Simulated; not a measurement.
`[CH3][Al]([OH])[AlH2]` + `C=C=C=N` → `C=C=C=[N][AlH2]` + `[CH3][AlH][OH]`  (cleavage of the Al–Al bond)

Computed with an electronic-structure code on PBE0-D4/def2-TZVP structures; ΔE is electronic, products minus reactants. CCSD(T)/CBS adds triple-zeta CCSD(T) − MP2 to the extrapolated MP2 energy (def2 sets, frozen cores). Functionals use def2-TZVPP. Each species was taken in one conformer, which may not be the lowest.

```csv
level,ΔE (kcal/mol)
B97M-V,-32.5
BHLYP-D4,-30.9
ωB97X-V,-27.7
r2SCAN0,-29.4
HF/def2-SVP,-33.3
CCSD/def2-SVP,-30.0
HF/def2-TZVPP,-31.1
MP2/def2-TZVPP,-32.2
```

Problem. What does CCSD(T)/CBS give? (An estimate is asked.)

Solution. The calculation gave: -27.8 kcal/mol. The listed levels differ from it by -4.7, -3.1, 0.1, -1.6, -5.5, -2.2, -3.3, -4.4 kcal/mol.

Largest T1 diagnostic among the species: 0.016.

From PBE to PBE0 (25 % exact exchange), in def2-TZVPP and without D4, ΔE moves by −0.8 kcal/mol. At CCSD(T), def2-SVP lies −2.1 kcal/mol from the extrapolated value and def2-TZVPP +0.2 kcal/mol.

CCSD(T)/CBS has its own doubt, a few kJ/mol and more with outer-core shells, so smaller differences from it don't rank the levels.

Wall-clock times of runs on species here (7 to 10 atoms): CCSD(T)/def2-SVP single point (4 runs), 1.6 to 4.4 s each; PBE0-D4/def2-TZVP vibrational analysis (4 runs), 52 s to 2.8 min each. They ran on 2 threads of Arm Neoverse V1 or Arm Neoverse V2 (where recorded). Some hosts were shared with other jobs. The program was a development build.
